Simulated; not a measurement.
Results of a calculation; reference values are marked as such.
Species: the seaborgium ion Sg2+. Configuration: [Rn] 5f14 6d3 7s0.5 6f0.5 (fractional occupations, a model configuration). Code: a radial shooting solver on a logarithmic mesh with Libxc functionals. Model: scalar-relativistic Kohn-Sham, PBE, spin-polarised, spherical densities, finite nucleus; open shells are filled with parallel spins first (spin-orbit coupling, left out, can overturn this in heavy ions); Fermi nuclear charge, rms radius 5.97 fm (estimated from 0.836 A^(1/3) + 0.57 fm).

Normalised radial functions P(r) = r R(r), r in bohr:

| r | 6p down | 7s down |
|---|---|---|
| 0.0009286 | 0.0039 | 0.0427 |
| 0.001537 | 0.0084 | 0.0538 |
| 0.002524 | 0.0178 | 0.0629 |
| 0.004179 | 0.0371 | 0.0644 |
| 0.006917 | 0.0738 | 0.0474 |
| 0.01145 | 0.1326 | 0.0012 |
| 0.01895 | 0.1949 | -0.0656 |
| 0.03112 | 0.1798 | -0.0909 |
| 0.05152 | -0.0292 | 0.0118 |
| 0.08528 | -0.2750 | 0.1307 |
| 0.1412 | 0.0199 | -0.0550 |
| 0.2337 | 0.3667 | -0.1305 |
| 0.3837 | -0.3719 | 0.2389 |
| 0.6352 | -0.1784 | -0.1370 |
| 1.052 | 0.9587 | -0.2754 |
| 1.741 | 0.7012 | 0.5285 |
| 2.881 | 0.1273 | 0.6585 |
| 4.769 | 0.0041 | 0.1673 |
| 7.832 | 0.0000 | 0.0073 |
| 12.96 | 0.0000 | 0.0000 |

6p down: eigenvalue -59.337 eV, 4 radial nodes at r = 0.0490, 0.139, 0.313, 0.682 bohr, <r> = 1.35 bohr, 90 % of the charge inside 1.94 bohr. 7s down (empty): eigenvalue -21.504 eV, 6 radial nodes at r = 0.0116, 0.0496, 0.129, 0.278, 0.572, 1.27 bohr, <r> = 2.60 bohr, 90 % of the charge inside 3.70 bohr.

Timing: the calculation behind this took 0.37 s of wall time on one thread (processor not recorded).
